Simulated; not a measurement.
Consider the redistribution: `O[Si]1([SeH])CN1` + `N=C[SiH3]` → `O[SiH]1CN1` + `N=C([SiH3])[SeH]`.

Computed with an electronic-structure code on PBE0-D4/def2-TZVP structures; ΔE is electronic, products minus reactants. CCSD(T)/CBS is the MP2 limit (def2-TZVPP, def2-QZVPP) plus CCSD(T) − MP2 in def2-TZVPP, frozen cores. Functionals use def2-TZVPP. B3LYP here is the variant with VWN-RPA as its local correlation; programs differ in this. For Se outer-core shells are correlated without core-valence functions, which leaves a few kJ/mol of doubt a bond. Scalar relativity is left out up to krypton. Each species was taken in one conformer, which may not be the lowest.

```json
{"level": "B3LYP-D4", "ΔE (kJ/mol)": "68.3"}
{"level": "ωB97M-V", "ΔE (kJ/mol)": "74.7"}
{"level": "r2SCAN", "ΔE (kJ/mol)": "67.1"}
{"level": "CCSD/CBS(def2)", "ΔE (kJ/mol)": "77.7"}
```

Task: What does CCSD(T)/CBS give? (An estimate is asked.)

Result: the program gave: +74.4 kJ/mol. The listed levels differ from it by -6.1, 0.3, -7.3, 3.3 kJ/mol.

Largest T1 diagnostic among the species: 0.012.

From PBE to PBE0 (25 % exact exchange), in def2-TZVPP and without D4, ΔE moves by +8.4 kJ/mol. In def2-TZVPP, CCSD(T) changes the Hartree–Fock value by −13.3 kJ/mol (the triples alone add −3.3 kJ/mol) and MP2 changes it by −15.0 kJ/mol.

CCSD(T)/CBS has its own doubt, a few kJ/mol and more with outer-core shells, so smaller differences from it don't rank the levels.

Wall-clock times of runs on species here (8 to 10 atoms): PBE0-D4/def2-TZVPP single point (4 runs), 1.8 to 4.2 s each on 2 to 4 threads; PBE0-D4/def2-TZVP vibrational analysis (2 runs), 52 to 97 s each on 2 threads. They ran on Arm Neoverse V1 or Arm Neoverse V2. The hosts were shared, so the times are rough. The program was a development build.
